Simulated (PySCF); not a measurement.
**Worked example: chemical shift, span and skew from a shielding tensor**

B(Me)2(OH)(NH3) (C2H10BNO), SMILES CB(C)O.N (of its parts, which are bonded in the computed structure), neutral, multiplicity 1. Atoms are numbered in the order given.

```xyz
15

B     -0.1498     0.0411     0.0857
C     -0.0741     1.6456    -0.0679
H      0.9176     2.0767     0.1584
H     -0.7864     2.1114     0.6329
H     -0.3675     1.9858    -1.0775
C      0.3151    -0.5518     1.5167
H      1.3218    -0.2203     1.8263
H      0.3127    -1.6586     1.5567
H     -0.3754    -0.2082     2.3056
O     -1.3723    -0.5009    -0.4460
H     -1.6738    -1.2437     0.0810
N      1.0255    -0.5250    -1.0291
H      1.0892    -1.5430    -1.0038
H      1.9535    -0.1337    -0.8684
H      0.7113    -0.2532    -1.9613
```
Charge 0, spin multiplicity 1.

Coordinates come from a PBE0-D3(BJ)/def2-SVP optimisation. The structure was generated by enumeration; whether it is a known compound was not checked. Other conformers were not sampled.

GIAO shieldings from PBE0/pcSseg-1 in PySCF, non-relativistic, no solvent. The symmetric part of the tensor of N12 has the principal values 182.1, 190.7, 217.9 ppm. The same nucleus in NH3 has σ = 267.4 ppm at this level (PySCF, at its B3LYP-D3(BJ)/def2-TZVP geometry).

Q: Work out the isotropic shielding, the ¹⁵N shift against NH3, the span and the skew.

A: 
σ(iso) = (σ11 + σ22 + σ33)/3 = 196.9 ppm. δ = σ(ref) − σ(iso) = 267.4 − (196.9) = 70.5 ppm.
Span Ω = σ33 − σ11 = 35.8 ppm. Skew κ = 3(σ(iso) − σ22)/Ω = 0.52. Tumbling in solution averages the tensor to δ; in a static solid the shielding alone would spread this spin-1/2 line over Ω.
